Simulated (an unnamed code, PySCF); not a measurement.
Input for PySCF:
```python
from pyscf import gto, scf, dft

mol = gto.Mole()
mol.atom = '''
    C     2.01675886    0.23151168    1.38294083
    N     1.32234324   -0.02205322    0.12666687
    C     2.23379594   -0.30239981   -0.97578143
    B     0.00000000    0.00000000   -0.00000000
    N    -1.32234324    0.02205322   -0.12666687
    C    -2.08024947    1.21961586   -0.46748114
    C    -2.17030533   -1.14872773    0.06032174
    H     2.68147743    1.08821617    1.26584784
    H     1.30842488    0.43639747    2.18144032
    H     2.61577666   -0.63962242    1.65090944
    H     1.68350291   -0.48629500   -1.89484443
    H     2.90123465    0.54761311   -1.12243654
    H     2.83553388   -1.18022548   -0.73737493
    H    -2.63374307    1.05025871   -1.39185504
    H    -1.41814776    2.07140480   -0.59936580
    H    -2.79208370    1.43977688    0.32896425
    H    -1.57378004   -2.02150728    0.31276991
    H    -2.72492761   -1.34776757   -0.85743715
    H    -2.88326824   -0.95824940    0.86338214
'''
mol.basis = 'sto-3g'
mol.charge = 1
mol.verbose = 4
mol.build()

mf = dft.RKS(mol)
mf.xc = 'wb97x'
mf.grids.atom_grid = (99, 590)
mf.grids.prune = None
mf.kernel()
```

Problem. Write the same job for the unnamed code.

Solution. This is not unique; one that fits is 
Unnamed-code input:
```yaml
crystal:
  periodic: [false, false, false]
  atoms:
    - {symbol: C, position_ang: [2.01675886, 0.23151168, 1.38294083]}
    - {symbol: N, position_ang: [1.32234324, -0.02205322, 0.12666687]}
    - {symbol: C, position_ang: [2.23379594, -0.30239981, -0.97578143]}
    - {symbol: B, position_ang: [0.00000000, 0.00000000, -0.00000000]}
    - {symbol: N, position_ang: [-1.32234324, 0.02205322, -0.12666687]}
    - {symbol: C, position_ang: [-2.08024947, 1.21961586, -0.46748114]}
    - {symbol: C, position_ang: [-2.17030533, -1.14872773, 0.06032174]}
    - {symbol: H, position_ang: [2.68147743, 1.08821617, 1.26584784]}
    - {symbol: H, position_ang: [1.30842488, 0.43639747, 2.18144032]}
    - {symbol: H, position_ang: [2.61577666, -0.63962242, 1.65090944]}
    - {symbol: H, position_ang: [1.68350291, -0.48629500, -1.89484443]}
    - {symbol: H, position_ang: [2.90123465, 0.54761311, -1.12243654]}
    - {symbol: H, position_ang: [2.83553388, -1.18022548, -0.73737493]}
    - {symbol: H, position_ang: [-2.63374307, 1.05025871, -1.39185504]}
    - {symbol: H, position_ang: [-1.41814776, 2.07140480, -0.59936580]}
    - {symbol: H, position_ang: [-2.79208370, 1.43977688, 0.32896425]}
    - {symbol: H, position_ang: [-1.57378004, -2.02150728, 0.31276991]}
    - {symbol: H, position_ang: [-2.72492761, -1.34776757, -0.85743715]}
    - {symbol: H, position_ang: [-2.88326824, -0.95824940, 0.86338214]}
basis:
  gaussian:
    orbitals: STO-3G
hamiltonian:
  xc: {name: wB97X}
total_charge: 1
accuracy: high
```

Both were run: PySCF gave -290.211448 Eh and the unnamed code -290.211453 Eh, 0.004 mEh apart.
